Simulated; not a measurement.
Consider the substitution at a C–N bond: `BN(C)C` + `OC([SiH3])S` → `CSC(O)[SiH3]` + `BNC`.

Computed with an electronic-structure code on PBE0-D4/def2-TZVP structures; ΔE is electronic, products minus reactants. CCSD(T)/CBS adds triple-zeta CCSD(T) − MP2 to the extrapolated MP2 energy (def2 sets, frozen cores). Functionals use def2-TZVPP. B3LYP here is the variant with VWN-RPA as its local correlation; programs differ in this. Each species was taken in one conformer, which may not be the lowest.

```
          level  ΔE (kcal/mol)
      r2SCAN-D4           -6.0
          B3LYP           -5.6
 MP2/def2-TZVPP           -5.4
CCSD/def2-TZVPP           -4.6
```

Problem. What does CCSD(T)/CBS give? (Estimate.)

Solution. The program gave: -5.5 kcal/mol. The listed levels differ from it by -0.5, -0.1, 0.1, 0.9 kcal/mol.

Largest T1 diagnostic among the species: 0.012.

CCSD(T)/CBS has its own doubt, a few kJ/mol and more with outer-core shells, so smaller differences from it don't rank the levels.

Wall times of runs on species here: PBE0-D4/def2-TZVP vibrational analysis (3 runs), 28 s to 5 min each. They ran on 2 to 4 threads of Arm Neoverse V1 or Arm Neoverse V2 (where recorded). Some shared hosts; development build.
